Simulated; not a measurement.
Isolated molecules relaxed with PBE0-D4/def2-TZVP; ΔE leaves out vibrations. CCSD(T)/CBS adds triple-zeta CCSD(T) − MP2 to the extrapolated MP2 energy (def2 sets, frozen cores). This one scheme is used for every species. Functionals use def2-TZVPP. Each species was taken in one conformer, which may not be the lowest.

Reaction (hydrogenolysis of a B–F bond): `C=C(C)B(C)F` + H₂ → `C=C(C)BC` + H–F

`C=C(C)B(C)F`:

```xyz
14

C    -0.412    1.871   -0.745
C    -0.162    0.597   -0.429
C    -0.132   -0.477   -1.476
B     0.104    0.233    1.067
C     0.423   -1.209    1.576
F     0.059    1.225    1.962
H    -0.433    2.643    0.017
H    -0.603    2.186   -1.768
H    -0.872   -1.256   -1.267
H     0.842   -0.977   -1.501
H    -0.332   -0.078   -2.472
H     0.559   -1.263    2.657
H     1.330   -1.590    1.092
H    -0.372   -1.905    1.287
```

H₂:

Cartesian coordinates in Å:
```
H 0.214 -0.278 0.126
H -0.214 0.278 -0.126
```

`C=C(C)BC`:

Z-matrix (Å, degrees):
```
C
C 1 1.501
H 1 1.094 2 111.0
H 1 1.094 2 111.0 3 -118.0
H 1 1.093 2 112.1 3 121.0
B 2 1.551 1 121.6 3 59.2
C 2 1.340 1 121.0 3 -120.8
C 6 1.559 2 124.7 1 0.6
H 6 1.203 2 116.8 1 179.6
H 7 1.085 2 120.8 1 -180.0
H 7 1.089 2 122.5 1 0.1
H 8 1.099 6 108.1 2 114.2
H 8 1.092 6 115.9 2 -6.9
H 8 1.096 6 110.9 2 -131.8
```

H–F:

Cartesian coordinates in Å:
```
F -0.295 -0.189 0.299
H 0.295 0.189 -0.299
```

```tsv
level	ΔE (kJ/mol)
B2PLYP	130.5
CCSD(T)/def2-TZVPP	127.8
```

Q: What does CCSD(T)/CBS give? (Estimate.)

A: The calculation gave: +124.5 kJ/mol. The listed levels differ from it by 6.0, 3.3 kJ/mol.

Largest T1 diagnostic among the species: 0.011.

From PBE to PBE0 (25 % exact exchange), in def2-TZVPP and without D4, ΔE moves by −3.2 kJ/mol.

CCSD(T)/CBS has its own doubt, a few kJ/mol and more with outer-core shells, so smaller differences from it don't rank the levels.

Wall-clock times of runs on species here (2 to 14 atoms): PBE0-D4/def2-TZVP vibrational analysis (3 runs), 0.15 s to 4.3 min each; PBE0-D4/def2-TZVPP single point (4 runs), 0.05 to 3.6 s each; PBE0-D4/def2-TZVP relaxation (4 runs), 0.15 to 55 s each; CCSD(T)/def2-TZVPP single point (4 runs), 0.1 s to 9.2 min each. They ran on 2 to 4 threads of Arm Neoverse V2 or Intel Xeon Platinum 8259CL (where recorded). Some hosts were shared with other jobs. The program was a development build.
